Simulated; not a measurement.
Reactions of `N=C(S)[SiH2]O`.

Program: an electronic-structure code. Geometries: PBE0-D4/def2-TZVP. ΔE: electronic, gas phase. CBS: MP2 limit from def2 TZ/QZ plus the TZ coupled-cluster correction, frozen cores. This one scheme is used for every species, atoms too. DFT in def2-TZVPP. Open shells (•) are unrestricted, without spin–orbit coupling. Spin–orbit coupling would lower the free atoms: a little for C, O, S, Si. Each species was taken in one conformer, which may not be the lowest.

| reaction | ωB97M-V (kJ/mol) | B2PLYP (kJ/mol) |
| --- | --- | --- |
| `N=C(S)[SiH2]O` + `N[SiH2]NCO` → `N[SiH2]N[SiH2]O` + `N=C(S)CO` | -100 | -99 |
| `N=C(S)[SiH2]O` + `COCC=O` → `N=C([SiH3])S` + `COC(O)C=O` | 140 | 143 |
| `N=C(S)[SiH2]O` + `C[SiH](F)Cl` → `C[SiH](Cl)[SiH2]O` + `N=C(F)S` | 212 | 216 |
| `N=C(S)[SiH2]O` + H₂ → `N=C[SiH2]O` + H₂S | -32 | -32 |
| `N=C(S)[SiH2]O` → `O[SiH]1NCS1` | -164 | -151 |
| `N=C(S)[SiH2]O` + `C=C(O)S` → `C=C(O)[SiH2]O` + `N=C(S)S` | 7 | 5 |
| `N=C(S)[SiH2]O` → C• + 5 H• + N• + O• + S• + Si• | 3596 | 3531 |
| `N=C(S)[SiH2]O` + `O[SiH2]F` → `O[SiH2]O[SiH2]F` + `N=CS` | -119 | -124 |
| `N=C(S)[SiH2]O` + `FBS` → `O[SiH2]SBF` + `N=CS` | -57 | -57 |
| `N=C(S)[SiH2]O` → `N[SiH](O)C=S` | -84 | -83 |

Question: Give the CCSD(T)/CBS values in the same order. (Best estimate.)

Answer: Computed: -102, 142, 221, -31, -162, 6, 3580, -120, -56, -90 kJ/mol.

Largest T1 diagnostic: 0.014, for `N=C([SiH3])S`.

Wall-clock times of runs on species here (2 to 13 atoms): PBE0-D4/def2-TZVPP single point (23 runs), 0.05 to 4.7 s each; PBE0-D4/def2-TZVP vibrational analysis (14 runs), 0.15 s to 2.3 min each. They ran on 2 to 4 threads of various AMD EPYC, Arm Neoverse and Intel Xeon processors (where recorded). Some hosts were shared with other jobs. The program was a development build.
